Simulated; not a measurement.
The nuclear charge of the nobelium ion No+ is varied continuously with 101 electrons held in [Rn] 5f14 7s1. All-electron calculation, scalar-relativistic Kohn-Sham, LDA (Slater exchange, Perdew-Wang correlation), spin-unpolarised, spherical densities, point nucleus. Program: a radial shooting solver on a logarithmic mesh with Libxc functionals. By the Hellmann-Feynman theorem dE/dZ = E(electron-nucleus)/Z, the electronic potential at the nucleus. The scalar-relativistic energy here is not variational (the density holds large components alone), so the two differ by a part that grows with Z.

\begin{tabular}{lrrrrr}
Z & E (hartree) & E(electron-nucleus)/Z (hartree) & HOMO & e(HOMO) (eV) & <r> HOMO (bohr) \\ \hline
101 & -35636.7869 & -913.384 & 5f & -0.849 & 1.165 \\
101.25 & -35869.5702 & -917.644 & 5f & -3.458 & 1.128 \\
101.5 & -36103.4660 & -921.913 & 5f & -6.415 & 1.100 \\
101.75 & -36338.4779 & -926.197 & 7s & -8.216 & 3.502 \\
102 & -36574.6104 & -930.497 & 7s & -10.116 & 3.364 \\
102.25 & -36811.8684 & -934.815 & 7s & -12.116 & 3.244 \\
102.5 & -37050.2569 & -939.151 & 7s & -14.209 & 3.138 \\
102.75 & -37289.7814 & -943.506 & 7s & -16.390 & 3.042 \\
103 & -37530.4474 & -947.882 & 7s & -18.654 & 2.956 \\
\end{tabular}

The central difference of E at Z = 102 is -946.781 hartree, to compare with the third column; the second derivative is -18 hartree.

Run times: 9 timed runs behind this needed 0.15 to 0.27 s of wall time each (median 0.16 s), on one thread (processor not recorded).
